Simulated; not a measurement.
Results of a calculation; reference values are marked as such.
Fr, configuration [Rn] 7s1.

Code: a radial shooting solver on a logarithmic mesh with Libxc functionals. Model: scalar-relativistic Kohn-Sham, Wu-Cohen GGA, spin-polarised, spherical densities, point nucleus; open shells are filled with parallel spins first (spin-orbit coupling, left out, can overturn this in heavy ions).

Energy parts (eV):
| part | energy |
|---|---|
| total | -660069.95 |
| kinetic | 760583.50 |
| electron-nucleus | -1658733.27 |
| Hartree | 249682.56 |
| exchange-correlation | -11602.74 |

Orbitals (lengths in bohr, moments of r in powers of bohr; r(max) is where P^2 peaks):
| orbital | occ. | eigenvalue (eV) | r(max) | <r^4> |
|---|---|---|---|---|
| 1s up | 1 | -101412.3 | 0.008943 | 2.617e-07 |
| 1s down | 1 | -101412.3 | 0.008943 | 2.617e-07 |
| 2s up | 1 | -18551.64 | 0.05250 | 0.00003682 |
| 2s down | 1 | -18551.64 | 0.05250 | 0.00003682 |
| 2p up | 3 | -15676.03 | 0.04426 | 0.00003194 |
| 2p down | 3 | -15676.03 | 0.04426 | 0.00003194 |
| 3s up | 1 | -4575.939 | 0.1482 | 0.001308 |
| 3s down | 1 | -4575.938 | 0.1482 | 0.001308 |
| 3p up | 3 | -3765.905 | 0.1497 | 0.001506 |
| 3p down | 3 | -3765.903 | 0.1497 | 0.001506 |
| 3d up | 5 | -3003.808 | 0.1221 | 0.001158 |
| 3d down | 5 | -3003.806 | 0.1221 | 0.001158 |
| 4s up | 1 | -1106.867 | 0.3315 | 0.02742 |
| 4s down | 1 | -1106.865 | 0.3315 | 0.02742 |
| 4p up | 3 | -841.8507 | 0.3519 | 0.03739 |
| 4p down | 3 | -841.8480 | 0.3519 | 0.03739 |
| 4d up | 5 | -555.2598 | 0.3561 | 0.04839 |
| 4d down | 5 | -555.2568 | 0.3561 | 0.04839 |
| 4f up | 7 | -244.1523 | 0.3142 | 0.06423 |
| 4f down | 7 | -244.1491 | 0.3142 | 0.06423 |
| 5s up | 1 | -221.7407 | 0.7035 | 0.5582 |
| 5s down | 1 | -221.7353 | 0.7035 | 0.5581 |
| 5p up | 3 | -143.4581 | 0.7824 | 0.9435 |
| 5p down | 3 | -143.4505 | 0.7824 | 0.9434 |
| 5d up | 5 | -57.5407 | 0.9072 | 2.347 |
| 5d down | 5 | -57.5284 | 0.9072 | 2.346 |
| 6s up | 1 | -28.4743 | 1.577 | 17.94 |
| 6s down | 1 | -28.4497 | 1.577 | 17.76 |
| 6p up | 3 | -12.2322 | 1.938 | 54.41 |
| 6p down | 3 | -12.1263 | 1.935 | 51.52 |
| 7s up | 1 | -2.3830 | 4.592 | 1724 |

The highest occupied level is 7s up at -2.383 eV. For comparison, the ionisation energy in NIST's Atomic Spectra Database is 4.073 eV (measured). In exact Kohn-Sham theory the highest level is minus the ionisation energy, but local and semilocal functionals leave it too shallow, through self-interaction and a potential that decays too fast; potentials with the right tail come closer. Spin moment in Bohr magnetons: 1. The density falls to 0.001 e/bohr^3 at r = 4.92 bohr.

The calculation behind this needed 0.32 s of wall time on one thread (processor not recorded).
